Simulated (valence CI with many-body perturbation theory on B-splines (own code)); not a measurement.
The numbers below are computed, except where a source is named.
# Lr21+: magnetic and hyperfine properties of the levels

Level of theory: valence CI with perturbative core correlation (CI+MBPT): four valence electrons over a frozen Dirac-Fock core [Xe] 4f14 5d10, radial functions for each j: 8 s, 8 p, 9 d, 9 f, 6 g, 3 h, 2 i, with the one-electron correlation potential Σ1 (screened to all orders), the two-electron term Σ2, the three-electron term Σ3, Breit, model QED; selected single and double excitations, second order for the rest (own B-spline code, finite nucleus).

No measured levels were compared; by estimate terms of the open shell hold to a few per cent of their energy, and close levels can change places; configurations with another count of f electrons can be misplaced by thousands of cm⁻¹. Core correlation moves these levels by up to 16000 cm⁻¹, and in measured spectra 5 to 20 % of such shifts remained as error; rates that hang on mixing are uncertain with them.

A/g_I is the dipole constant over the nuclear g factor μ/I (μ in nuclear magnetons, uniformly magnetised nucleus), B/Q the quadrupole constant per barn. Both hold the static response of the core; the bare values leave it out. Large factors of s and p1/2 electrons are usually good to 5 to 10 %; those of open d and f shells near neutrality can be off by tens of per cent, and small factors of p3/2, d and f electrons come from cancelling terms and can be off by a factor of two or in sign, in half-filled shells by more. B is blank for J = 1/2, where it vanishes, and for nearly pure S terms. Energies count from the lowest level. Levels with J = 0 are left out.

Levels are named by their leading jj configuration (3d3/2^4 stands for four electrons in 3d with j = 3/2), which in mixed levels can hold well under half, so a name can repeat and another be missing. Letters in brackets count levels of one name in rising energy.

```tsv
Level	E (cm⁻¹)	g	A/g_I (MHz)	A/g_I bare	B/Q (MHz/b)	B/Q bare
(5f5/2^2 6s^2) J=4	0.0	0.836	2530	2750	4160	3210
(5f5/2^2 6s^2) J=2	11487	0.758	2540	2360	-2220	-1660
(5f5/2 5f7/2 6s^2) J=5	32073	1.031	1980	2380	5090	3680
(5f5/2 5f7/2 6s^2) J=4	38899	1.071	2000	2510	698	405
(5f5/2 5f7/2 6s^2) J=3	39102	1.081	1840	2260	-1430	-1160
(5f5/2 5f7/2 6s^2) J=6	52369	1.106	1810	2450	7860	5600
(5f5/2 5f7/2 6s^2) J=2	56681	1.161	1630	2140	-2280	-1800
(5f5/2 5f7/2 6s^2) J=1	65130	1.499	668	1310	1700	1230
(5f7/2^2 6s^2) J=4	74233	1.136	1730	2170	-493	-339
(5f7/2^2 6s^2) J=6	77329	1.057	1890	2110	9100	6670
(5f7/2^2 6s^2) J=2	93370	1.241	1300	2200	-3670	-2600
(5f5/2^3 6s) J=4	111940	0.652	-82600	-78400	854	703
(5f5/2^3 6s) J=5	121520	0.935	63200	59900	706	553
(5f5/2^3 6s) J=1	134520	0.299	-210000	-199000	-183	-153
(5f5/2^3 6s) J=2 [a]	138590	1.161	170000	162000	726	499
(5f5/2^2 5f7/2 6s) J=6 [a]	143620	1.071	52400	50100	1670	1110
(5f5/2^3 6s) J=2 [b]	146390	0.519	-119000	-114000	-691	-517
(5f5/2^2 5f7/2 6s) J=5 [a]	149000	0.968	-14300	-13000	537	311
(5f5/2^3 6s) J=3	151560	1.069	109000	103000	1250	919
(5f5/2^2 5f7/2 6s) J=4 [a]	157090	0.986	-35400	-32800	-2010	-1570
(5f5/2^2 5f7/2 6s) J=2 [a]	158190	1.438	114000	110000	-1720	-1400
(5f5/2^2 5f7/2 6s) J=7 [a]	158950	1.136	51300	49300	3390	2250
(5f5/2 6s^2 6p1/2) J=3	159310	0.826	55000	52500	3060	2080
(5f5/2^2 5f7/2 6s) J=3 [a]	159420	1.082	37600	36200	-3260	-2460
(5f5/2^2 5f7/2 6s) J=5 [b]	161910	1.060	56600	54100	-1030	-776
(5f5/2^2 5f7/2 6s) J=4 [b]	167930	1.181	69200	66300	-228	-315
(5f5/2^2 5f7/2 6s) J=6 [b]	168940	0.944	-40200	-37500	4390	3140
(5f5/2^2 5f7/2 6s) J=1 [a]	169040	1.040	-138000	-129000	-1420	-1030
(5f5/2^2 5f7/2 6s) J=2 [b]	170530	1.132	26000	25400	-563	-409
(5f5/2^2 5f7/2 6s) J=8	170590	1.169	55100	53100	5440	3650
(5f5/2 6s^2 6p1/2) J=2	170600	0.874	-48800	-45700	1500	756
(5f5/2^2 5f7/2 6s) J=4 [c]	171600	1.076	63600	60600	-138	-91.2
(5f5/2^2 5f7/2 6s) J=3 [b]	172920	0.987	11900	11600	-723	-545
(5f5/2^2 5f7/2 6s) J=3 [c]	177210	1.115	19400	19200	901	609
(5f5/2^2 5f7/2 6s) J=5 [c]	179610	1.200	44900	43400	2880	1860
(5f5/2^2 5f7/2 6s) J=7 [b]	180530	0.973	-38500	-35800	7610	5400
(5f5/2^2 5f7/2 6s) J=6 [c]	180550	1.166	64800	62100	1950	1180
```

The run behind this took 7.6 min of wall time on one thread of Arm Neoverse V1. The host was shared with other jobs.
